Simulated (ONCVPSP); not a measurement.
**Before and after: ONCV potential for Np (Z = 93)**

ONCVPSP 4.0.1 input, shortened (lines: element, Z, core and valence counts, functional; n l f; lmax; l rc ep ncon nbas qcut; lloc lpopt rc5 dvloc0; l nproj debl; icmod fcfact rcfact), LDA (Perdew-Zunger), non-relativistic:

```
  Np 93.00   13    4        3      upf
    1    0    2.00
    2    0    2.00
    2    1    6.00
    3    0    2.00
    3    1    6.00
    3    2   10.00
    4    0    2.00
    4    1    6.00
    4    2   10.00
    4    3   14.00
    5    0    2.00
    5    1    6.00
    5    2   10.00
    5    3    4.00
    6    0    2.00
    6    1    6.00
    6    2    1.00
    3
    0    2.40    0.00    4    7    5.40
    1    3.10    0.00    4    7    4.10
    2    3.85    0.00    4    9    4.20
    3    1.85    0.00    5    9    9.10
    4    5    1.70    2.00
    0    2    3.20
    1    2    2.80
    2    2    1.80
    3    2    3.30
    3    2.25    1.40
```

In the s channel the program set the typed energies aside and used -1.811, 0.050 Ha. In the p channel the program set the typed energies aside and used -1.290, 0.050 Ha.

Change: f: rc 2.24.

Cutoffs: the cutoffs (Ha) at which the residual kinetic energy of the hardest occupied pseudo-wave falls to 1 and 0.1 mHa per electron; they do not see the model core or the augmentation charge, which bear on the density cutoff. Errors are all-electron minus pseudo energies relative to the spin-unpolarised reference configuration.

Question: What does the change do?

Answer: The potential gets softer (36 Ha and 40 Ha → 31 Ha and 34 Ha); of the 4 tests that both files solve, the error grows in 1 and shrinks in 0 by more than 15 % and 0.3 meV (median size 2.2 → 2.4 meV); neither file shows a bound ghost. A larger radius leaves more room for a smooth pseudo-wave, so fewer plane waves are needed.

| quantity | base | changed |
| --- | --- | --- |
| cutoff, loose | 36 Ha | 31 Ha |
| cutoff, tight | 40 Ha | 34 Ha |
| loose cutoff by channel | s 9.9 Ha, p 4.7 Ha, d 5.1 Ha, f 36 Ha | s 9.9 Ha, p 4.7 Ha, d 5.1 Ha, f 31 Ha |
| bound ghosts | none | none |
| GHOST(+) flags under 300 eV | s at 37.9 eV | s at 37.9 eV |
| error for 5f4 6s2 6p6 6d1 7s2, meV [ΔE -16.47 eV] | -0.1 | -0.2 |
| error for 5f4 6s2 6p6 6d1 7s1, meV [ΔE -10.62 eV] | +0.1 | 0.0 |
| error for 5f4 6s2 6p6 6d0, meV [ΔE 19.48 eV] | +4.2 | +4.7 |
| error for 5f3 6s2 6p6 6d2 7s2, meV [ΔE -7.56 eV] | +62 | +176 |
| s: phases at 2.43 bohr within 0.05 rad from the reference energy up to (Ha; the scan ends near 5) | 1.4 | 1.4 |
| p: phases at 3.15 bohr within 0.05 rad from the reference energy up to (Ha; the scan ends near 5) | 2.0 | 2.0 |
| d: phases at 3.90 bohr within 0.05 rad from the reference energy up to (Ha; the scan ends near 5) | 2.1 | 2.1 |
| rms error of d²Exc/dni dnj with the model core, mHa | 4.00 | 4.03 |

The phases are scanned on a grid, which can step over a narrow ghost, so a range of agreement may be shorter than given.

Cost: of two timed runs behind this, the shorter took 5.6 s of wall time and the longer 5.9 s, on one thread (processor not recorded).
